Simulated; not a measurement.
The gradient vanishes at this geometry of SrH2 (point group D∞h).

```xyz
3

Sr     0.0000     0.0000     0.0000
H      0.0000     0.0000     2.2395
H      0.0000     0.0000    -2.2395
```
Charge 0, spin multiplicity 1.

**Question.** Is this stationary point a minimum or a saddle point for PBE-D3(BJ)/def2-TZVP with def2 ECPs, restricted? Give the evidence from the Hessian.

**Answer.** Saddle of order 2, 313i, 313i cm⁻¹. Modes (cm⁻¹): 313i, 313i, 1039, 1174. The lowest imaginary mode moves mainly H2, H3. Stepping along it and relaxing lowers the energy by 5.09 kcal/mol: the bonds are kept, in a shape that is bent, 119° (that point against this one: H–Sr 2.16 against 2.24 Å; sorted bond angles differing by up to 61°), and the point group is then C2v (minimum). The finite-difference Hessian keeps the D3 coordination weights fixed.
